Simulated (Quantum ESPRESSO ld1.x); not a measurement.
The run below uses ld1.x (Quantum ESPRESSO 7.5).

```
 &input
    atom='U',
    iswitch=1,
    rel=1,
    lsd=1,
    dft='PZ',
    config='[Kr] 4d10 4f14',
    verbosity='high',
    prefix='ld1',
    max_out_wfc=37,
    file_charge='ld1.rho',
 /
```

Command: `OMP_NUM_THREADS=1 ld1.x < ld1.in > ld1.out`

Output:

```
     Program LD1 v.7.5 starts

     --------------------------- All-electron run ----------------------------

     scalar relativistic calculation

     atomic number is 92.00
     dft =PZ   lsd =1 sic =0 latt =0  beta=0.20 tr2=1.0E-14
     Exchange-correlation= PZ
                           (   1   1   0   0   0   0   0)
     mesh =2141 r(mesh) =  99.30654 a.u. xmin = -8.00 dx = 0.00800
     1 Ry =  13.60569312 eV, c = 137.03599908

     n l     nl                  e(Ry)          e(Ha)          e(eV)
     1 0     1S 1( 1.00)   -8599.597609177   -4299.798804589-117003.4860517
     2 0     2S 1( 1.00)   -1665.128764688    -832.564382344 -22655.2309826
     2 1     2P 1( 3.00)   -1395.020440617    -697.510220308 -18980.2200153
     3 0     3S 1( 1.00)    -471.099976855    -235.549988428  -6409.6417153
     3 1     3P 1( 3.00)    -396.083426394    -198.041713197  -5388.9895506
     4 0     4S 1( 1.00)    -168.676527206     -84.338263603  -2294.9610662
     4 1     4P 1( 3.00)    -143.845248565     -71.922624283  -1957.1143092
     3 2     3D 1( 5.00)    -331.413188619    -165.706594309  -4509.1061413
     4 2     4D 1( 5.00)    -119.071813883     -59.535906941  -1620.0545593
     4 3     4F 1( 7.00)     -93.000297989     -46.500148995  -1265.3335148
     1 0     1S 2( 1.00)   -8599.597609177   -4299.798804589-117003.4860517
     2 0     2S 2( 1.00)   -1665.128764688    -832.564382344 -22655.2309826
     2 1     2P 2( 3.00)   -1395.020440617    -697.510220308 -18980.2200153
     3 0     3S 2( 1.00)    -471.099976855    -235.549988428  -6409.6417153
     3 1     3P 2( 3.00)    -396.083426394    -198.041713197  -5388.9895506
     4 0     4S 2( 1.00)    -168.676527206     -84.338263603  -2294.9610662
     4 1     4P 2( 3.00)    -143.845248565     -71.922624283  -1957.1143092
     3 2     3D 2( 5.00)    -331.413188619    -165.706594309  -4509.1061413
     4 2     4D 2( 5.00)    -119.071813883     -59.535906941  -1620.0545593
     4 3     4F 2( 7.00)     -93.000297989     -46.500148995  -1265.3335148

     final scf error:  2.4E-15 reached in  26 iterations

     Etot =  -54973.941127 Ry,  -27486.970563 Ha, -747958.572730 eV
     Total magnetization:    0.00 Bohr mag.

     Ekin =   64855.397318 Ry,   32427.698659 Ha,  882402.633284 eV
     Encl = -135012.394571 Ry,  -67506.197286 Ha,-1836937.208338 eV
     Eh   =   16025.384255 Ry,    8012.692128 Ha,  218036.460354 eV
     Exc  =    -842.328129 Ry,    -421.164064 Ha,  -11460.458030 eV

     normalization and overlap integrals

     s(1S/1S) =  1.000000  <r> =   0.0136  <r2> =    0.0003  r(max) =   0.0081
     s(1S/2S) = -0.054206
     s(1S/3S) = -0.023722
     s(1S/4S) = -0.012167
     s(2S/2S) =  1.000000  <r> =   0.0573  <r2> =    0.0039  r(max) =   0.0481
     s(2S/3S) = -0.015636
     s(2S/4S) = -0.007620
     s(2P/2P) =  1.000000  <r> =   0.0534  <r2> =    0.0035  r(max) =   0.0413
     s(2P/3P) = -0.011779
     s(2P/4P) = -0.005496
     s(3S/3S) =  1.000000  <r> =   0.1476  <r2> =    0.0250  r(max) =   0.1362
     s(3S/4S) = -0.005670
     s(3P/3P) =  1.000000  <r> =   0.1518  <r2> =    0.0268  r(max) =   0.1395
     s(3P/4P) = -0.004674
     s(4S/4S) =  1.000000  <r> =   0.3172  <r2> =    0.1134  r(max) =   0.3031
     s(4P/4P) =  1.000000  <r> =   0.3401  <r2> =    0.1311  r(max) =   0.3231
     s(3D/3D) =  1.000000  <r> =   0.1380  <r2> =    0.0222  r(max) =   0.1133
     s(3D/4D) = -0.003463
     s(4D/4D) =  1.000000  <r> =   0.3495  <r2> =    0.1400  r(max) =   0.3257
     s(4F/4F) =  1.000000  <r> =   0.3383  <r2> =    0.1322  r(max) =   0.2798
     s(1S/1S) =  1.000000  <r> =   0.0136  <r2> =    0.0003  r(max) =   0.0081
     s(1S/2S) = -0.054206
     s(1S/3S) = -0.023722
     s(1S/4S) = -0.012167
     s(2S/2S) =  1.000000  <r> =   0.0573  <r2> =    0.0039  r(max) =   0.0481
     s(2S/3S) = -0.015636
     s(2S/4S) = -0.007620
     s(2P/2P) =  1.000000  <r> =   0.0534  <r2> =    0.0035  r(max) =   0.0413
     s(2P/3P) = -0.011779
     s(2P/4P) = -0.005496
     s(3S/3S) =  1.000000  <r> =   0.1476  <r2> =    0.0250  r(max) =   0.1362
     s(3S/4S) = -0.005670
     s(3P/3P) =  1.000000  <r> =   0.1518  <r2> =    0.0268  r(max) =   0.1395
     s(3P/4P) = -0.004674
     s(4S/4S) =  1.000000  <r> =   0.3172  <r2> =    0.1134  r(max) =   0.3031
     s(4P/4P) =  1.000000  <r> =   0.3401  <r2> =    0.1311  r(max) =   0.3231
     s(3D/3D) =  1.000000  <r> =   0.1380  <r2> =    0.0222  r(max) =   0.1133
     s(3D/4D) = -0.003463
     s(4D/4D) =  1.000000  <r> =   0.3495  <r2> =    0.1400  r(max) =   0.3257
     s(4F/4F) =  1.000000  <r> =   0.3383  <r2> =    0.1322  r(max) =   0.2798

     ------------------------ End of All-electron run ------------------------
```

Run on one thread of a shared host, so times are rough (Intel(R) Xeon(R) Processor @ 2.60GHz): 0.71 s of CPU time, 0.74 s wall, 26 iterations on 2141 mesh points.
